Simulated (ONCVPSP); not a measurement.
**Pseudopotential generation for Ra (Z = 88): ONCV, LDA (Perdew-Wang 92), scalar-relativistic.**

Input for ONCVPSP 4.0.1:

```
# ATOM AND REFERENCE CONFIGURATION
# atsym  z   nc   nv     iexc    psfile
  Ra 88.00   15    2  -001012      upf
#
#   n    l    f
    1    0    2.00
    2    0    2.00
    2    1    6.00
    3    0    2.00
    3    1    6.00
    3    2   10.00
    4    0    2.00
    4    1    6.00
    4    2   10.00
    4    3   14.00
    5    0    2.00
    5    1    6.00
    5    2   10.00
    6    0    2.00
    6    1    6.00
    6    2    0.50
    7    0    1.50
#
# PSEUDOPOTENTIAL AND OPTIMIZATION
# lmax
    2
#
#   l,   rc,      ep,       ncon, nbas, qcut
    0    3.75    0.00    4    7    1.60
    1    3.55    0.13    3    6    2.10
    2    4.00    0.00    4    8    2.30
#
# LOCAL POTENTIAL
# lloc, lpopt,  rc(5),   dvloc0
    4    5    3.05    0.00
#
# VANDERBILT-KLEINMAN-BYLANDER PROJECTORs
# l, nproj, debl
    0    2    2.90
    1    1    2.30
    2    3    2.20
#
# MODEL CORE CHARGE
# icmod, fcfact, rcfact
    3    4.25    1.15
#
# LOG DERIVATIVE ANALYSIS
# epsh1, epsh2, depsh
   -2.00    5.00    0.02
#
# OUTPUT GRID
# rlmax, drl
    6.00    0.01
#
# TEST CONFIGURATIONS
# ncnf
    4
# nvcnf
#   n    l    f
    2
    6    2    0.00
    7    0    2.00
#
    2
    6    2    0.00
    7    0    1.00
#
    2
    6    2    0.00
    7    0    1.50
#
    3
    6    2    0.00
    7    0    0.00
    7    1    2.00
#
```

Command:

```bash
oncvpsp.x < Ra.dat > Ra.out
```

Output (shortened: citation, most of the input echo, consistency checks and plot data are left out):

```
ONCVPSP  (Optimized Norm-Conservinng Vanderbilt PSeudopotential)
scalar-relativistic version 4.0.1

#   n    l    f        energy (Ha)
    1    0    2.00    -3.8279919E+03
    2    0    2.00    -7.0353380E+02
    2    1    6.00    -5.9273641E+02
    3    0    2.00    -1.7449346E+02
    3    1    6.00    -1.4338662E+02
    3    2   10.00    -1.1456924E+02
    4    0    2.00    -4.2770560E+01
    4    1    6.00    -3.2595396E+01
    4    2   10.00    -2.1748205E+01
    4    3   14.00    -1.0015606E+01
    5    0    2.00    -8.9042589E+00
    5    1    6.00    -5.8558512E+00
    5    2   10.00    -2.5354118E+00
    6    0    2.00    -1.2833691E+00
    6    1    6.00    -6.0501662E-01
    6    2    0.50    -4.8562508E-02
    7    0    1.50    -1.2255326E-01

Reference configufation results
  iterations    22
  all-electron total energy (Ha)   -2.49614923D+04

Begin loop to  construct optimized pseudo wave functions
and semi-local pseudopoentials for all angular momenta

   Wellstate for l =  0  n = 11
     eigenvalue =   2.7774
     asymptotic potential =   3.2774
     half-point radius =  6.7394

Calculating optimized projector #   1

 for l=   0

    Fraction of norm inside rc  0.293672
    Optimizing pswf for qcut=   1.60 a_B^-1,  ecut=   1.28 Ha
    Residual kinetic energy error=  7.99D-04 Ha

    Energy error per electron        Cutoff
         Ha          eV             Ha
         0.01000     0.27211        0.64
         0.00100     0.02721        1.35
         0.00010     0.00272        2.86
         0.00001     0.00027        6.11

Calculating optimized projector #   2

 for l=   0

    Fraction of norm inside rc  0.172879
    Optimizing pswf for qcut=   1.60 a_B^-1,  ecut=   1.28 Ha
    Residual kinetic energy error=  8.01D-01 Ha

    Energy error per electron        Cutoff
         Ha          eV             Ha
         0.01000     0.27211        9.06
         0.00100     0.02721       11.74
         0.00010     0.00272       14.03
         0.00001     0.00027       17.64

   Wellstate for l =  1  n =  7
     eigenvalue =   0.1300
     asymptotic potential =   0.6300
     half-point radius =  5.6546

Calculating optimized projector #   1

 for l=   1

    Fraction of norm inside rc  0.246763
    Optimizing pswf for qcut=   2.10 a_B^-1,  ecut=   2.20 Ha
    Residual kinetic energy error=  7.23D-03 Ha

    Energy error per electron        Cutoff
         Ha          eV             Ha
         0.01000     0.27211        1.62
         0.00100     0.02721        8.60
         0.00010     0.00272       17.99
         0.00001     0.00027       41.44

   Wellstate for l =  2  n = 10
     eigenvalue =   2.1514
     asymptotic potential =   2.6514
     half-point radius =  7.3207

   Wellstate for l =  2  n = 12
     eigenvalue =   4.3514
     asymptotic potential =   4.8514
     half-point radius =  6.9655

Calculating optimized projector #   1

 for l=   2

    Fraction of norm inside rc  0.514460
    Optimizing pswf for qcut=   2.30 a_B^-1,  ecut=   2.65 Ha
    Residual kinetic energy error=  1.05D-03 Ha

    Energy error per electron        Cutoff
         Ha          eV             Ha
         0.01000     0.27211        1.82
         0.00100     0.02721        2.78
         0.00010     0.00272       10.35
         0.00001     0.00027       14.48

Calculating optimized projector #   2

 for l=   2

    Fraction of norm inside rc  0.184964
    Optimizing pswf for qcut=   2.30 a_B^-1,  ecut=   2.65 Ha
    Residual kinetic energy error=  4.46D-01 Ha

    Energy error per electron        Cutoff
         Ha          eV             Ha
         0.01000     0.27211        4.06
         0.00100     0.02721       10.25
         0.00010     0.00272       18.10
         0.00001     0.00027       20.46

Calculating optimized projector #   3

 for l=   2

    Fraction of norm inside rc  0.157854
    Optimizing pswf for qcut=   2.30 a_B^-1,  ecut=   2.65 Ha
    Residual kinetic energy error=  1.34D+00 Ha

    Energy error per electron        Cutoff
         Ha          eV             Ha
         0.01000     0.27211        6.07
         0.00100     0.02721        9.61
         0.00010     0.00272       23.64
         0.00001     0.00027       28.08

Construct Vanderbilt / Kleinmman-Bylander projectors

B matrix Hermiticity error, ll=   0
   1   2   -6.2853E-05

  Orthonormal projector coefficients  4.2399E+00  6.4734E-01

B matrix Hermiticity error, ll=   2
   1   2   -4.9021E-05
   1   3   -1.4301E-04
   2   3   -9.2020E-05

  Orthonormal projector coefficients  1.8741E+00  6.3325E-01 -3.6910E-01

Model core correction analysis
  based on d2Exc/dn_idn_j

d2excae - all-electron derivatives

   -1.604144D-02   -1.756288D-02
   -1.755693D-02   -2.189333D-02

d2excps - pseudofunction derivatives with no core correction

   -3.528048D-02   -2.796801D-02
   -2.798179D-02   -2.901391D-02

rms 2nd derivative error    1.262723E-02

rmatch, rhocmatch    3.5106    0.0421

Teter function model core charge with specified parameters

d2excps - pseudofunction derivatives with core correction

   -2.489558D-02   -2.293963D-02
   -2.293480D-02   -2.571103D-02

rms 2nd derivative error    6.140063E-03

Pseudoatom total energy   -0.545991

Diagnostic tests using Vanderbilt-Kleinman-Bylander pseudopotentials
  1 or more projectors used as specified by nproj input data

   l    rcore       rmatch      e in        delta e   norm test  slope test

   0   3.7719170   3.8864406  -0.1225533  -0.0000001   1.0000035   0.9999955
   0   3.7719170   3.8864406   2.7774467   0.0000044   1.0000892   1.0000892

   1   3.5528946   3.6607681   0.1300000  -0.0003168   1.0000480   1.0000480

   2   4.0044413   4.1260248  -0.0485625   0.0000001   1.0000592   1.0000614
   2   4.0044413   4.1260248   2.1514375   0.0000083   0.9999220   0.9999220
   2   4.0044413   4.1260248   4.3514375   0.0000064   1.0003962   1.0003962

 Testing for bound ghosts
   n   l    E NL Schr. Eq   E Basis Diag.   E Cutoff

   1   0       -0.122553       -0.121606     13.09

       1                       -0.033768      7.53  WARNING - GHOST(-)

   3   2       -0.048562       -0.047609     27.60

 Testing for highly-localized positive-energy ghosts
       l    <radius>/rc     E Basis Diag.   E Cutoff

Test configuration 0

   n   l     f        eae           eps        diff
   1   0  2.0000-3827.99193109
   2   0  2.0000 -703.53380438
   2   1  6.0000 -592.73641215
   3   0  2.0000 -174.49345824
   3   1  6.0000 -143.38661802
   3   2 10.0000 -114.56923926
   4   0  2.0000  -42.77055958
   4   1  6.0000  -32.59539553
   4   2 10.0000  -21.74820489
   4   3 14.0000  -10.01560555
   5   0  2.0000   -8.90425888
   5   1  6.0000   -5.85585120
   5   2 10.0000   -2.53541184
   6   0  2.0000   -1.28336911
   6   1  6.0000   -0.60501662
   6   2  0.5000   -0.04856251   -0.04856241    1.03D-07
   7   0  1.5000   -0.12255326   -0.12255334   -8.44D-08

    Total energies and differences
      AE_ref= -2.49614923D+04  AE_tst= -2.49614923D+04  dif=  0.00D+00
      PS_ref= -5.45990924D-01  PS_tst= -5.45990924D-01  dif= -1.11D-16
      PSP excitation error=  1.11D-16

Test configuration 1

   n   l     f        eae           eps        diff
   1   0  2.0000-3828.00082712
   2   0  2.0000 -703.54333919
   2   1  6.0000 -592.74593243
   3   0  2.0000 -174.50292507
   3   1  6.0000 -143.39608273
   3   2 10.0000 -114.57875471
   4   0  2.0000  -42.77998125
   4   1  6.0000  -32.60481910
   4   2 10.0000  -21.75764357
   4   3 14.0000  -10.02504235
   5   0  2.0000   -8.91376684
   5   1  6.0000   -5.86538710
   5   2 10.0000   -2.54507892
   6   0  2.0000   -1.29317614
   6   1  6.0000   -0.61382300
   7   0  2.0000   -0.12571718   -0.12574150   -2.43D-05

    Total energies and differences
      AE_ref= -2.49614923D+04  AE_tst= -2.49615290D+04  dif= -3.67D-02
      PS_ref= -5.45990924D-01  PS_tst= -5.82869203D-01  dif= -3.69D-02
      PSP excitation error=  1.56D-04

Test configuration 2

psatom: WARNING lschvkbb convergence error n,l,iter=   1   0  51
ea(ii),et,emin,emax -2.803798E-01 -2.841092E-01 -2.841092E-01 -2.841092E-01
run_config: WARNING for fully non-local PS atom, stg. 1
 WARNING no output for configuration 3

Test configuration 3

   n   l     f        eae           eps        diff
   1   0  2.0000-3828.10269756
   2   0  2.0000 -703.64515622
   2   1  6.0000 -592.84774397
   3   0  2.0000 -174.60473069
   3   1  6.0000 -143.49788647
   3   2 10.0000 -114.68055960
   4   0  2.0000  -42.88175375
   4   1  6.0000  -32.70658459
   4   2 10.0000  -21.85940317
   4   3 14.0000  -10.12679897
   5   0  2.0000   -9.01539209
   5   1  6.0000   -5.96695896
   5   2 10.0000   -2.64653369
   6   0  2.0000   -1.39402025
   6   1  6.0000   -0.71358243
   7   0  1.5000   -0.20652691   -0.20607700    4.50D-04

    Total energies and differences
      AE_ref= -2.49614923D+04  AE_tst= -2.49614462D+04  dif=  4.61D-02
      PS_ref= -5.45990924D-01  PS_tst= -5.00146200D-01  dif=  4.58D-02
      PSP excitation error=  2.32D-04

Test configuration 4

psatom: WARNING lschvkbb convergence error n,l,iter=   3   2   5
ea(ii),et,emin,emax -5.741592E-02 -6.315751E-02 -6.315751E-02 -6.315751E-02
run_config: WARNING for fully non-local PS atom, stg. 1
 WARNING no output for configuration 5
```

The run took about 4.5 s on one core of a shared server CPU.
